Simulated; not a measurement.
Values are calculated unless marked as measured or tabulated.
Problem. Po3+, configuration [Hg] 6p1. Code: a radial shooting solver on a logarithmic mesh with Libxc functionals. Model: scalar-relativistic Kohn-Sham, r2SCAN, spin-polarised, spherical densities, finite nucleus; open shells are filled with parallel spins first (spin-orbit coupling, left out, can overturn this in heavy ions); meta-GGA in the generalised Kohn-Sham scheme; Fermi nuclear charge, rms radius 5.5628 fm. Some entries of the table are withheld. Estimate them.

orbital,occ.,eigenvalue (hartree),<r^2> (bohr^2),<r> (bohr)
1s up,1,-3430.652,0.0003357,0.01554
1s down,1,-3430.651,0.0003357,0.01554
2s up,1,-621.2350,0.005074,0.06538
2s down,1,-621.2350,0.005074,0.06538
2p up,3,-530.1317,0.004360,0.05968
2p down,3,-530.1311,0.004360,0.05968
3s up,1,-152.0526,0.03253,0.1686
3s down,1,-152.0522,0.03253,0.1686
3p up,3,-126.0081,0.03392,0.1710
3p down,3,-126.0076,0.03392,0.1710
3d up,5,-100.1602,0.02816,0.1552
3d down,5,-100.1597,0.02816,0.1552
4s up,1,-36.46386,0.1544,0.3700
4s down,1,-36.46277,0.1544,0.3700
4p up,3,-27.89675,0.1772,0.3950
4p down,3,-27.89564,0.1772,0.3950
4d up,5,-18.16869,0.1977,0.4141
4d down,5,-18.16741,0.1977,0.4141
4f up,7,-7.50998,0.2191,0.4290
4f down,7,-7.50849,0.2190,0.4290
5s up,1,-7.50463,0.7375,0.8118
5s down,1,-7.50113,0.7380,0.8120
5p up,3,-5.06832,(1),0.9215
5p down,3,-5.06609,(2),0.9216
5d up,5,-2.31798,1.558,1.164
5d down,5,-2.31213,1.540,1.159
6s up,1,-1.63775,4.209,(3)
6s down,1,-1.59122,4.095,(4)
6p up,1,(5),6.148,2.347
6p down,0,(6),6.020,2.321

Solution. 
(1) 5p up <r^2> (bohr^2): 0.9559
(2) 5p down <r^2> (bohr^2): 0.9557
(3) 6s up <r> (bohr): 1.941
(4) 6s down <r> (bohr): 1.915
(5) 6p up eigenvalue (hartree): -1.12178
(6) 6p down eigenvalue (hartree): -1.05977

The run behind this took 0.35 s (wall time) on one thread (processor not recorded).
